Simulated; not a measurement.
The numbers below are computed, except where a source is named.
Cm, 96 electrons, occupied as [Rn] 5f7 6d1 7s2 (the NIST ground configuration). Level of theory: scalar-relativistic Kohn-Sham, PBE, spin-polarised, spherical densities, finite nucleus; open shells are filled with parallel spins first (spin-orbit coupling, left out, can overturn this in heavy ions); Fermi nuclear charge, rms radius 5.8153 fm; hard spherical wall at 12 bohr (a radial shooting solver on a logarithmic mesh with Libxc functionals).

Radial electron density D(r) = 4 pi r^2 rho(r):

| r (bohr) | D(r) (e/bohr) | spin D(r) |
|---|---|---|
| 0.001165 | 33.35 | 0.00000869 |
| 0.001591 | 47.98 | 0.0000116 |
| 0.002192 | 67.40 | 0.0000138 |
| 0.003018 | 90.51 | 0.0000122 |
| 0.004156 | 114.4 | -5.43e-07 |
| 0.005724 | 133.4 | -0.0000408 |
| 0.007883 | 140.7 | -0.000140 |
| 0.01077 | 134.3 | -0.000340 |
| 0.01483 | 123.6 | -0.000701 |
| 0.02042 | 130.6 | -0.00119 |
| 0.02813 | 164.5 | -0.00152 |
| 0.03873 | 191.0 | -0.000373 |
| 0.05334 | 171.1 | 0.00953 |
| 0.07345 | 152.0 | 0.0663 |
| 0.1003 | 180.6 | 0.291 |
| 0.1382 | 164.5 | 0.889 |
| 0.1903 | 116.5 | 1.65 |
| 0.2621 | 135.5 | 1.45 |
| 0.3609 | 99.27 | 0.138 |
| 0.497 | 49.65 | 0.883 |
| 0.679 | 43.02 | 4.69 |
| 0.9351 | 26.58 | 6.82 |
| 1.288 | 14.83 | 4.97 |
| 1.773 | 7.647 | 2.28 |
| 2.442 | 2.790 | 0.857 |
| 3.363 | 1.172 | 0.329 |
| 4.595 | 0.5350 | 0.0942 |
| 6.328 | 0.1335 | 0.0116 |
| 8.714 | 0.01351 | 0.000479 |

D(r) has 4 maxima, at r = 0.00788, 0.0397, 0.112, 0.273 bohr, and minima at 0.0161, 0.0700, 0.196 bohr, inside which lie 1.82, 10.75, 30.26 electrons.

The calculation behind this took 0.46 s of wall time on one thread (processor not recorded).
